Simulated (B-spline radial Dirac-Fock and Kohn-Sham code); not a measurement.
**Elastic scattering of 5.35 keV electrons by the Th atom**

Level of theory: relativistic (Dirac) partial waves in the static field of the Dirac-Fock atom with Furness-McCarthy exchange, without polarisation or absorption potentials; an atomic code on a B-spline grid.

| θ (°) | dσ/dΩ (a₀²/sr) | Sherman function |
| --- | --- | --- |
| 0 | 799 | 0.000 |
| 0.5 | 747 | 0.000 |
| 1 | 617 | 0.000 |
| 2 | 331 | 0.000 |
| 4 | 84.6 | 0.000 |
| 8 | 12.6 | 0.000 |
| 12 | 3.77 | -0.002 |
| 16 | 1.62 | -0.005 |
| 24 | 0.519 | 0.000 |
| 32 | 0.230 | 0.026 |
| 45 | 0.0896 | 0.029 |
| 60 | 0.0443 | -0.109 |
| 75 | 0.0329 | -0.075 |
| 90 | 0.0252 | 0.150 |
| 105 | 0.0143 | 0.333 |
| 120 | 0.00881 | -0.028 |
| 135 | 0.0202 | -0.308 |
| 150 | 0.0488 | -0.174 |
| 165 | 0.0797 | -0.073 |
| 180 | 0.0930 | 0.000 |

The total elastic cross section is 6.95 a₀², the first transport cross section 0.446 a₀² and the second, weighted with (3/2) sin²θ, 0.563 a₀². The mean deflection is ⟨1 − cos θ⟩ = 0.0643, and 2.2 % of the collisions scatter beyond 90°.

On this grid of angles the cross section has a minimum near 120°.

Values without a named source are computed, but for edge energies of neutral atoms, which are taken from tables.
